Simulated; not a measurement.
Values are calculated unless marked as measured or tabulated.
Correlation energies from several functionals, in hartree. Species: Tl2+ [Xe] 4f14 5d10 6s1; Pb2+ [Hg]; As4+ [Ar] 3d10 4s1. Code: a radial shooting solver on a logarithmic mesh with Libxc functionals. Model: non-relativistic Kohn-Sham, PBE, spin-polarised, spherical densities, point nucleus. Every spin shell is full or empty, so the densities are truly spherical. Functionals are evaluated on that one density, not self-consistently.

functional,Tl2+,Pb2+,As4+
PW92,-8.3462,-8.4609,-2.7568
VWN5,-8.3804,-8.4953,-2.7701
PZ,-8.3526,-8.4685,-2.7527
Wigner,-4.2791,-4.3463,-1.5409
Chachiyo,-8.2560,-8.3701,-2.7180
LYP,-4.3363,-4.3966,-1.4516
P86,-5.5163,-5.5935,-1.6405
TPSS,-4.9123,-4.9785,-1.4474
SCAN,-4.9392,-5.0103,-1.4470
B95,-6.1055,-6.1951,-1.7592

Run times: 3 timed runs behind this took 0.19 to 0.34 s of wall time each, on one thread (processor not recorded).
